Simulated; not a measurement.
Results of a calculation; reference values are marked as such.
Problem. The mean radii <r> (bohr) of the occupied orbitals of an atom or ion are listed with their occupations. Level of theory: scalar-relativistic Kohn-Sham, exchange-only LDA, spin-polarised, spherical densities, point nucleus (a radial shooting solver on a logarithmic mesh with Libxc functionals).

| orbital | occ. | <r> |
|---|---|---|
| 1s up | 1 | 0.01551 |
| 1s down | 1 | 0.01551 |
| 2s up | 1 | 0.06391 |
| 2s down | 1 | 0.06398 |
| 2p up | 3 | 0.05790 |
| 2p down | 1 | 0.05798 |

Name the element and its charge. Open shells, if any, are filled with parallel spins first.

Solution. Z = 84, polonium, charge +76: Po76+ in [He] 2s2 2p4. The 1s radius gives Z: for a bare nucleus <r> = (2 gamma + 1)/(2Z) with gamma = sqrt(1 - (Z/c)^2), 0.01536 bohr for Z = 84, and screening makes it slightly larger (0.01551 here). The occupations add up to 8, and the charge is Z minus that.

The run behind this needed 0.08 s (wall time) on one thread (processor not recorded).
